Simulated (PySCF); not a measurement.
## [Cu(NCH)6]2+: bond length as a parameter

[Cu(NCH)6]2+: Cu(II) (d9), charge +2. The structure is a model geometry with rigid ligands and bond lengths from ionic radii, not a minimum; coordination octahedral, point group Oh, metal–donor distances 2.15 Å.

```
19

Cu    0.000    0.000    0.000
N     0.000    0.000    2.150
C     0.000    0.000    3.300
H     0.000    0.000    4.380
N     0.000    0.000   -2.150
C     0.000    0.000   -3.300
H     0.000    0.000   -4.380
N     2.150    0.000    0.000
C     3.300    0.000    0.000
H     4.380    0.000    0.000
N    -2.150    0.000    0.000
C    -3.300    0.000    0.000
H    -4.380    0.000    0.000
N     0.000    2.150    0.000
C     0.000    3.300    0.000
H     0.000    4.380    0.000
N     0.000   -2.150    0.000
C     0.000   -3.300    0.000
H     0.000   -4.380    0.000
```

Method (PySCF 2.14, density fitting): CASSCF(9,5) with orbitals averaged over all microstates of the shell, strongly contracted NEVPT2 on the averaged canonical orbitals; basis x2c-TZVPall on the metal, x2c-SVPall elsewhere; spin-free X2C; gas phase; spin-orbit coupling by state interaction with the mean-field operator over all roots.

All metal–ligand distances are scaled together.

```json
{"bond length": "1.978 Å", "group": "Oh", "ground": "2Eg", "next state (NEVPT2) / cm⁻¹": "2T2g 13750", "orbital energies above the lowest (NEVPT2 fit) / cm⁻¹": "0 0 0 13750 13750", "μeff(300 K) / μB": "1.95"}
{"bond length": "2.042 Å", "group": "Oh", "ground": "2Eg", "next state (NEVPT2) / cm⁻¹": "2T2g 11108", "orbital energies above the lowest (NEVPT2 fit) / cm⁻¹": "0 0 0 11108 11108", "μeff(300 K) / μB": "2.01"}
{"bond length": "2.107 Å", "group": "Oh", "ground": "2Eg", "next state (NEVPT2) / cm⁻¹": "2T2g 9002", "orbital energies above the lowest (NEVPT2 fit) / cm⁻¹": "0 0 0 9002 9002", "μeff(300 K) / μB": "2.07"}
{"bond length": "2.150 Å", "group": "Oh", "ground": "?", "next state (NEVPT2) / cm⁻¹": "?", "orbital energies above the lowest (NEVPT2 fit) / cm⁻¹": "?", "μeff(300 K) / μB": "?"}
{"bond length": "2.193 Å", "group": "Oh", "ground": "2Eg", "next state (NEVPT2) / cm⁻¹": "2T2g 6839", "orbital energies above the lowest (NEVPT2 fit) / cm⁻¹": "0 0 0 6839 6839", "μeff(300 K) / μB": "2.17"}
{"bond length": "2.257 Å", "group": "Oh", "ground": "2Eg", "next state (NEVPT2) / cm⁻¹": "2T2g 5588", "orbital energies above the lowest (NEVPT2 fit) / cm⁻¹": "0 0 0 5588 5588", "μeff(300 K) / μB": "2.26"}
{"bond length": "2.344 Å", "group": "Oh", "ground": "2Eg", "next state (NEVPT2) / cm⁻¹": "2T2g 4297", "orbital energies above the lowest (NEVPT2 fit) / cm⁻¹": "0 0 0 4297 4297", "μeff(300 K) / μB": "2.38"}
```

Task: Fill in the row at 2.150 Å.

Result: ground: 2Eg; next state (NEVPT2) / cm⁻¹: 2T2g 7840; orbital energies above the lowest (NEVPT2 fit) / cm⁻¹: 0 0 0 7840 7840; μeff(300 K) / μB: 2.12.

Task: With what power of the bond length does 10Dq, as fitted to the states, fall?

Result: A log–log fit of these points gives 10Dq ∝ R^−6.9; a point-charge model has R^−5 (correlation -1.000).

At 1.978 Å, 2.042 Å, 2.107 Å, 2.150 Å, 2.193 Å, 2.257 Å, 2.344 Å the ground state is orbitally degenerate, so the regular structure would distort there (Jahn–Teller).

NEVPT2 lifts 2T2g from 5727 to 7840 cm⁻¹; on the d shell alone it tends to overshoot states that fill the eg-type orbitals.

Cost: 7 timed runs behind this (inputs of 19 atoms) took 28 to 35 s of wall time each (median 29 s), on one thread of Arm Neoverse V2. The hosts were shared, so the times are rough.
